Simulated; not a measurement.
One change: `BN[SiH2]F` becomes `BN[SiH2]C`.

PBE0-D4/def2-TZVP geometries, multiplicity 1. Each molecule was computed in one conformer, which needn't be the lowest.

```json
{"property": "HOMO energy (PBE/def2-TZVPP) / eV", "`BN[SiH2]F`": "-7.69"}
{"property": "HOMO energy (ωB97M-V/def2-TZVPP) / eV", "`BN[SiH2]F`": "-11.44"}
{"property": "HOMO energy (B3LYP/def2-TZVPP) / eV", "`BN[SiH2]F`": "-8.93"}
{"property": "LUMO energy (ωB97M-V/def2-TZVPP) / eV", "`BN[SiH2]F`": "1.38"}
{"property": "size of the dipole moment (ωB97M-V/def2-TZVPP) / D", "`BN[SiH2]F`": "1.55"}
{"property": "LUMO energy (PBE/def2-TZVPP) / eV", "`BN[SiH2]F`": "-1.49"}
```

What does the change do to each property? (Estimate.)

The calculation gave: 
| property | `BN[SiH2]C` | shift |
| --- | --- | --- |
| HOMO energy (PBE/def2-TZVPP) / eV | -7.04 | 0.65 |
| HOMO energy (ωB97M-V/def2-TZVPP) / eV | -10.58 | 0.86 |
| HOMO energy (B3LYP/def2-TZVPP) / eV | -8.07 | 0.86 |
| LUMO energy (ωB97M-V/def2-TZVPP) / eV | 1.74 | 0.36 |
| size of the dipole moment (ωB97M-V/def2-TZVPP) / D | 1.87 | 0.32 |
| LUMO energy (PBE/def2-TZVPP) / eV | -1.05 | 0.44 |

With PBE0 the HOMO rises by 0.83 eV and the LUMO rises by 0.42 eV, so the gap narrows by about 0.41 eV. PBE moves the HOMO by 0.65 eV and ωB97M-V by 0.86 eV. The zero-point energy changes by 87.5 kJ/mol with +9 modes. Dipoles are sizes alone; their direction can turn.

B3LYP here is the variant with VWN-RPA as its local correlation; programs differ in this.

Positive LUMOs are unbound, so they and the gaps depend on the basis.

Wall-clock times of runs on species here (9 to 12 atoms): PBE0-D4/def2-TZVPP single point (2 runs), 2.3 to 5 s each; B97M-V/def2-TZVPP single point (2 runs), 7.5 to 14 s each; wB97M-V/def2-TZVPP single point (2 runs), 11 to 15 s each; PBE0-D4/def2-TZVP relaxation (2 runs), 29 to 37 s each; PBE0-D4/def2-TZVP vibrational analysis (2 runs), 92 s to 3.8 min each. They ran on 2 threads of Arm Neoverse V2 (where recorded). Some hosts were shared with other jobs. The program was a development build.
